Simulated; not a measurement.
Gas-phase electronic energies from the program, PBE0-D4/def2-TZVP geometries. CCSD(T)/CBS adds triple-zeta CCSD(T) − MP2 to the extrapolated MP2 energy (def2 sets, frozen cores). This one scheme is used for every species. Functionals use def2-TZVPP. Elements past krypton have def2 core potentials. For Sn outer-core shells are correlated without core-valence functions, which leaves a few kJ/mol of doubt a bond. One conformer a species, not always the lowest.

`[OH][Sn]([F])([F])[SiH3]` + `C#CCO` → `C#CC[SiH3]` + `[OH][Sn]([OH])([F])[F]`  (formal exchange of groups at the Si–Sn bond)

`[OH][Sn]([F])([F])[SiH3]`:

Cartesian coordinates in Å:
```
O -2.265 0.134 -0.295
Sn -0.374 0.420 -0.616
F -0.148 2.317 -0.738
F -0.071 -0.102 -2.433
Si 1.219 -0.693 1.045
H -2.832 0.567 -0.940
H 2.593 -0.355 0.610
H 0.965 -2.150 0.985
H 0.913 -0.137 2.382
```

`C#CCO`:

```xyz
8

C    -0.648   -1.732   -0.289
C    -0.213   -0.613   -0.291
C     0.334    0.738   -0.251
O     0.002    1.441    0.925
H    -1.042   -2.721   -0.295
H     1.422    0.684   -0.394
H    -0.071    1.322   -1.082
H     0.216    0.882    1.677
```

`C#CC[SiH3]`:

Cartesian coordinates in Å:
```
C -0.851 -0.901 -2.023
C -0.627 -0.117 -1.141
C -0.322 0.779 -0.049
Si 0.762 -0.078 1.244
H -1.058 -1.584 -2.812
H 0.202 1.668 -0.414
H -1.241 1.125 0.435
H 2.037 -0.511 0.621
H 0.048 -1.258 1.792
H 1.051 0.878 2.347
```

`[OH][Sn]([OH])([F])[F]`:

```xyz
7

O    -1.053   -1.244   -0.825
Sn    0.091    0.118   -0.100
O     0.138    0.059    1.821
F     1.881   -0.035   -0.718
F    -0.525    1.790   -0.757
H    -1.546   -0.937   -1.592
H     1.014    0.249    2.171
```

(1) Is it downhill or uphill in electronic energy at CCSD(T)/CBS, and by how much? (Best estimate.)

(2) What do these levels give: r2SCAN-D4, r2SCAN0-D4, ωB97X-V, SCS-MP2/def2-TZVPP, CCSD/def2-TZVPP, HF/CBS(def2)? (Estimate.)

Largest T1 diagnostic among the species: 0.015.

Results:

(1) The calculation gave: Downhill: ΔE = -15.8 kcal/mol.

(2) Computed: r2SCAN-D4 -14.3, r2SCAN0-D4 -13.9, ωB97X-V -13.8, SCS-MP2/def2-TZVPP -17.0, CCSD/def2-TZVPP -15.1, HF/CBS(def2) -14.9 kcal/mol.

From PBE to PBE0 (25 % exact exchange), in def2-TZVPP and without D4, ΔE moves by −0.8 kcal/mol. At CCSD(T), def2-SVP lies +4.5 kcal/mol from the extrapolated value and def2-TZVPP +0.2 kcal/mol. Leaving LDA and LC-ωPBE aside and taking each functional with its dispersion term where it has one, the values, not all of them listed here, spread over 4.5 kcal/mol, from B97M-V to PBE-D4. LDA lies +1.0 kcal/mol from PBE without D4.

Wall-clock times of runs on species here (7 to 10 atoms): PBE-D4/def2-TZVPP single point (4 runs), 1.1 to 4.3 s each; LC-wPBE/def2-TZVPP single point (4 runs), 1.1 to 4.6 s each; CCSD(T)/def2-SVP single point (4 runs), 1.1 to 15 s each; wB97X-V/def2-TZVPP single point (4 runs), 3.2 to 15 s each; PBE0-D4/def2-TZVP relaxation (4 runs), 11 to 52 s each; PBE0-D4/def2-TZVP vibrational analysis (4 runs), 42 s to 4.3 min each. They ran on 2 to 4 threads of various AMD EPYC, Arm Neoverse and Intel Xeon processors. The hosts were shared, so the times are rough. The program was a development build.
